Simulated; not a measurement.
Reactions of `[F][GeH2][S][GeH3]`.

Program: an electronic-structure code. Geometries: PBE0-D4/def2-TZVP. ΔE: electronic, gas phase. CBS: MP2 limit from def2 TZ/QZ plus the TZ coupled-cluster correction, frozen cores. This one scheme is used for every species, atoms too. For atomizations the MP2-based limit and the directly extrapolated one differ by several kJ/mol either way, and by 10 to 25 for some Ge, Se and Sn compounds, so smaller differences from it don't rank the levels. Functionals use def2-TZVPP. Open shells (•) are unrestricted, without spin–orbit coupling. Spin–orbit coupling would lower the free atoms: a little for F, S; clearly for Ge. Elements past krypton have def2 core potentials. For Ge, Te outer-core shells are correlated without core-valence functions, so the limit isn't a true one: a few kJ/mol of doubt a bond, and 10 to 20 or more in all where bonds break to atoms. Scalar relativity is left out up to krypton. One conformer a species, not always the lowest.

```json
{"reaction": "`[F][GeH2][S][GeH3]` → `[F][GeH2][SH]` + `[GeH2]`", "CCSD(T)/CBS(def2) (kJ/mol)": "221"}
{"reaction": "`[F][GeH2][S][GeH3]` + `CBF` → `C[B](F)[GeH3]` + `[F][GeH2][SH]`", "CCSD(T)/CBS(def2) (kJ/mol)": "?"}
{"reaction": "`[F][GeH2][S][GeH3]` → `[F][GeH]` + `[SH][GeH3]`", "CCSD(T)/CBS(def2) (kJ/mol)": "176"}
{"reaction": "`[F][GeH2][S][GeH3]` → F• + 2 Ge• + 5 H• + S•", "CCSD(T)/CBS(def2) (kJ/mol)": "2582"}
{"reaction": "`[F][GeH2][S][GeH3]` → `[F][GeH2]`• + `[S][GeH3]`•", "CCSD(T)/CBS(def2) (kJ/mol)": "368"}
{"reaction": "`[F][GeH2][S][GeH3]` + `[CH3][Zn][TeH]` → `[CH3][Zn][Te][GeH2][F]` + `[SH][GeH3]`", "CCSD(T)/CBS(def2) (kJ/mol)": "-28"}
{"reaction": "`[F][GeH2][S][GeH3]` + HCl → `[Cl][GeH2][S][GeH3]` + H–F", "CCSD(T)/CBS(def2) (kJ/mol)": "-18"}
{"reaction": "`[F][GeH2][S][GeH3]` + `C1=CC1` → `[F][GeH2][C]1=CC1` + `[SH][GeH3]`", "CCSD(T)/CBS(def2) (kJ/mol)": "?"}
```

(1) Fill in the missing values. (Estimate.)

Largest T1 diagnostic: 0.014, for `[F][GeH]`.

Answers

(1) The program gave: `[F][GeH2][S][GeH3]` + `CBF` → `C[B](F)[GeH3]` + `[F][GeH2][SH]`: +64.6 kJ/mol; `[F][GeH2][S][GeH3]` + `C1=CC1` → `[F][GeH2][C]1=CC1` + `[SH][GeH3]`: +46.8 kJ/mol.

Wall times of runs on species here (2 to 10 atoms): PBE0-D4/def2-TZVPP single point (16 runs), 0.15 to 5.5 s each on 2 to 4 threads, plus one NVIDIA H100 GPU for one of the runs; PBE0-D4/def2-TZVP relaxation (16 runs), 0.65 s to 2.7 min each on 2 to 4 threads, plus one NVIDIA H100 GPU for one of the runs; CCSD(T)/def2-TZVPP single point (14 runs), 0.25 s to 3.5 min each on 2 to 4 threads; PBE0-D4/def2-TZVP vibrational analysis (16 runs), 1.2 s to 3.6 min each on 2 to 4 threads, plus one NVIDIA H100 GPU for one of the runs. They ran on various AMD EPYC, Arm Neoverse and Intel Xeon processors (where recorded). Some hosts and some GPUs were shared, and the program was a development build.
